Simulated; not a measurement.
Reactions of CH₅ClGe, SMILES `[CH3][GeH2][Cl]`.

Gas-phase electronic energies from the program, PBE0-D4/def2-TZVP geometries. CBS: MP2 limit from def2 TZ/QZ plus the TZ coupled-cluster correction, frozen cores. This one scheme is used for every species. Functionals use def2-TZVPP. B3LYP here is the variant with VWN-RPA as its local correlation; programs differ in this. def2 core potentials past Kr. For Ge, W outer-core shells are correlated without core-valence functions, which leaves a few kJ/mol of doubt a bond. Scalar relativity is left out up to krypton. One conformer a species, not always the lowest.

```tsv
reaction	CCSD(T)/CBS(def2) (kJ/mol)
`[CH3][GeH2][Cl]` + H–F → `[F][GeH2][Cl]` + CH₄	?
`[CH3][GeH2][Cl]` + `OC=S` → `[CH3][GeH2][O]C=S` + HCl	39
`[CH3][GeH2][Cl]` + `C[NH][Al]([OH])[OH]` → `C[N](C)[Al]([OH])[OH]` + `[Cl][GeH3]`	71
`[CH3][GeH2][Cl]` + `CN([SiH3])[SiH2]Cl` → `C[N]([SiH2]Cl)[GeH2][Cl]` + `C[SiH3]`	?
`[CH3][GeH2][Cl]` + `[O]=[W](=[O])([OH])[F]` → `C[O][W](=[O])(=[O])[F]` + `[Cl][GeH3]`	85
`[CH3][GeH2][Cl]` + CH₃OH → `C[O][GeH2][Cl]` + CH₄	-36
`[CH3][GeH2][Cl]` + `C=N` → `[CH3][GeH2][CH]=N` + HCl	96
`[CH3][GeH2][Cl]` + `BO` → `B[O][GeH2][CH3]` + HCl	?
`[CH3][GeH2][Cl]` + `BC` → `B[CH2][GeH2][CH3]` + HCl	68
`[CH3][GeH2][Cl]` + `C=CF` → `C=[C](F)[GeH2][CH3]` + HCl	91
```

**Question.** Fill in the missing values. (Best estimate.)

**Answer.** Computed: `[CH3][GeH2][Cl]` + H–F → `[F][GeH2][Cl]` + CH₄: -63.8 kJ/mol; `[CH3][GeH2][Cl]` + `CN([SiH3])[SiH2]Cl` → `C[N]([SiH2]Cl)[GeH2][Cl]` + `C[SiH3]`: +26.1 kJ/mol; `[CH3][GeH2][Cl]` + `BO` → `B[O][GeH2][CH3]` + HCl: +48.1 kJ/mol.

Largest T1 diagnostic: 0.023, for `[O]=[W](=[O])([OH])[F]`.

Wall-clock times of runs on species here (2 to 14 atoms): PBE0-D4/def2-TZVPP single point (25 runs), 0.15 to 4 s each on 2 to 4 threads, plus one NVIDIA H100 GPU for one of the runs; PBE0-D4/def2-TZVP vibrational analysis (18 runs), 1.2 s to 2.7 min each on 2 to 4 threads. They ran on various AMD EPYC, Arm Neoverse and Intel Xeon processors (where recorded). Some hosts and some GPUs were shared, so the times are rough. The program was a development build.
